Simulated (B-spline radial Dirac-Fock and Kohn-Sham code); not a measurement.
Z = 105 (dubnium), transition energy 100 keV. Level of theory: a Dirac-Hartree-Slater potential of the neutral atom with a Latter tail (no hole, which puts coefficients of high multipoles low close above an edge), finite nucleus with surface currents; a radial B-spline solver. The K shell is not open to conversion at this energy. Subshells that would emit electrons below 1 keV are left out.

Task: A pure transition shows α(L) = 3040, L1/L2 = 8.23 and L1/L3 = 0.455. What is its multipolarity?
A. E1
B. E2
C. E3
D. M3
E. M1
F. M4
G. E4
H. M2

Result: D. For comparison, α(L), L1/L2, L1/L3 are E1 0.134, 1.03, 1.42; E2 30.1, 0.0683, 0.129; E3 630, 0.0513, 0.120; E4 7220, 0.0425, 0.102; M1 13.7, 6.27, 334; M2 184, 9.20, 3.59; M4 43100, 7.05, 0.157.

Values without a named source are computed, but for edge energies of neutral atoms, which are taken from tables.
